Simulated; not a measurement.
Method: non-relativistic Kohn-Sham, LB94 model potential, spin-polarised, spherical densities, point nucleus; open shells are filled with parallel spins first (spin-orbit coupling, left out, can overturn this in heavy ions); computed with a radial shooting solver on a logarithmic mesh with Libxc functionals. Response by self-consistent Sternheimer equations with the Hartree and adiabatic LDA kernel. For heavy and open-shell atoms this level of theory can miss by tens of per cent. Rank Sb, Er, Cs, Cl+, Hf, At, Bi+, Ru3+, Al+, Md+ (NIST ground configurations) by static dipole polarisability, largest first.

Answer. Cs 285.8, Er 140.1, Hf 95.34, Md+ 81.42, Sb 44.66, At 38.56, Bi+ 28.57, Al+ 21.67, Cl+ 8.832, Ru3+ 4.964 bohr^3.

Cost: 10 timed runs behind this needed 0.31 to 4.5 s of wall time each (median 1.5 s), on one thread (processor not recorded).
